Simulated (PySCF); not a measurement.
Estimate the missing entries of this data sheet.

Compound: CF3C(O)NHCH3, C3H4F3NO.
SMILES: `CNC(=O)C(F)(F)F`

Conformer (atom-mapped SMILES and torsion angles): `[CH3:1][NH:2][C:3](=[O:4])[C:5]([F:6])([F:7])[F:8]`: C1–N2–C3–O4 0°, N2–C3–C5–F6 60°.

```tsv
property	level	value
point group of the GFN2-xTB geometry	GFN2-xTB	?
rotational constants A, B, C of the GFN2-xTB geometry	GFN2-xTB	3.528, 1.484, 1.287 GHz
dipole moment	wB97X-D/def2-SVPD	?
HOMO energy	wB97X-D/def2-SVPD	?
LUMO energy	wB97X-D/def2-SVPD	1.38 eV
lowest singlet excitation	TDDFT wB97X-D/def2-SVPD	?
strongest line among the 8 lowest singlet transitions	TDDFT wB97X-D/def2-SVPD	S2 at 7.24 eV (171 nm, f = 0.214)
lowest triplet excitation (Tamm–Dancoff)	TDA wB97X-D/def2-SVPD	?
static isotropic polarisability	wB97X-D/def2-SVPD	51.2 au
electronic spatial extent ⟨r²⟩ about the centre of nuclear charge	wB97X-D/def2-SVPD	?
```

Electronic properties: PySCF, gas phase, density fitting.

Task: Give the lowest singlet excitation.

Result: 5.74 eV (216 nm, f = 0.001).

Task: Give the HOMO energy.

Result: -10.16 eV.

Task: What is the dipole moment?

Result: 4.20 D.

Task: What is the electronic spatial extent ⟨r²⟩ about the centre of nuclear charge?

Result: 929 bohr².

Task: The point group of the GFN2-xTB geometry?

Result: Cs.

Task: Give the lowest triplet excitation (Tamm–Dancoff).

Result: 5.15 eV.

The rotational constants make it an asymmetric top with κ = (2B − A − C)/(A − C) = -0.82, nearer the prolate limit (−1). The polarisability is 7.59 Å³ as a volume (1 au = 0.148185 Å³), or 0.80 au for each of the 64 electrons. No computed singlet falls in the visible range (750 to 380 nm, 1.65 to 3.26 eV); S1 lies 2.48 eV above its blue end. The principal polarisabilities are 41.0, 51.9 and 60.7 au; their mean is the isotropic value. In wavenumbers S1 is 46300 cm⁻¹ (1 eV = 8065.54 cm⁻¹).

One conformer stands for the species.

The TDDFT wB97X-D/def2-SVPD run behind this (12 atoms in its input) took 34 s on one thread (processor not recorded).
